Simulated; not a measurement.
Values are calculated unless marked as measured or tabulated.
These are the eigenvalues of the occupied orbitals of an atom or ion with whole-number occupations (eV). Level of theory: Dirac Kohn-Sham, relativistic LDA (MacDonald-Vosko exchange, VWN5 correlation), spin-unpolarised, spherical densities, finite nucleus; Fermi nuclear charge, rms radius of each element as measured or else 0.836 A^(1/3) + 0.57 fm (a radial shooting solver on a logarithmic mesh with Libxc functionals).

orbital  eigenvalue
1s1/2     -200139.6
2s1/2     -41896.60
2p1/2     -40924.64
2p3/2     -29159.72
3s1/2     -12073.08
3p1/2     -11586.27
3p3/2     -8723.378
3d3/2     -7953.490
3d5/2     -7471.252
4s1/2     -4220.138
4p1/2     -3978.626
4p3/2     -3147.399
4d3/2     -2770.447
4d5/2     -2636.780
4f5/2     -2143.284
4f7/2     -2102.994
5s1/2     -1833.238
5p1/2     -1721.238
5p3/2     -1454.844
5d3/2     -1286.154
5d5/2     -1244.359
5f5/2     -1035.836

Which element is it, and in what charge state? The configuration may be excited.

Answer. Z = 114, flerovium, charge +35: Fl35+ in [Xe] 4f14 5d(3/2: 3, 5/2: 6) 5f(5/2: 2, 7/2: 0). The list shows which subshells hold electrons but not how many an open one holds; the 1s level, -7355 hartree, gives Z - s = 121.3 by -(Z - s)^2/2, which with screening and relativity narrows Z to a few neighbours, and the depths of the outer levels then fix element, charge and occupations together.

Cost: the calculation behind this took 0.15 s on one thread (processor not recorded).
